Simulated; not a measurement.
One change: `[CH3][Zn][CH2]F` becomes `[NH2][Zn][CH2]F`.

PBE0-D4/def2-TZVP geometries, multiplicity 1. Each molecule was computed in one conformer, which needn't be the lowest.

Scalar relativity is left out up to krypton.

```csv
property,`[CH3][Zn][CH2]F`
LUMO energy (B3LYP/def2-TZVPP) / eV,-0.68
HOMO energy (B3LYP/def2-TZVPP) / eV,-6.89
HOMO energy (ωB97M-V/def2-TZVPP) / eV,-9.32
size of the dipole moment (ωB97M-V/def2-TZVPP) / D,1.88
HOMO–LUMO gap (B3LYP/def2-TZVPP) / eV,6.21
HOMO energy (PBE0/def2-TZVPP) / eV,-7.09
```

Question: Give the same properties after the change, and the shifts. (Best estimate.)

Answer: The calculation gave: 
```csv
property,`[NH2][Zn][CH2]F`,shift
LUMO energy (B3LYP/def2-TZVPP) / eV,-0.49,0.19
HOMO energy (B3LYP/def2-TZVPP) / eV,-6.62,0.27
HOMO energy (ωB97M-V/def2-TZVPP) / eV,-9.24,0.08
size of the dipole moment (ωB97M-V/def2-TZVPP) / D,1.19,-0.69
HOMO–LUMO gap (B3LYP/def2-TZVPP) / eV,6.14,-0.07
HOMO energy (PBE0/def2-TZVPP) / eV,-6.84,0.25
```

Dipoles are sizes alone; their direction can turn.

B3LYP here is the variant with VWN-RPA as its local correlation; programs differ in this.

Positive LUMOs are unbound, so they and the gaps depend on the basis.

Wall-clock times of runs on species here (8 to 9 atoms): PBE0-D4/def2-TZVPP single point (2 runs), 1.7 to 3 s each on 2 to 4 threads; PBE0-D4/def2-TZVP vibrational analysis, 2 min on 2 threads. They ran on Arm Neoverse V2 or Intel Xeon 6975P-C. The hosts were shared with other jobs. The program was a development build.
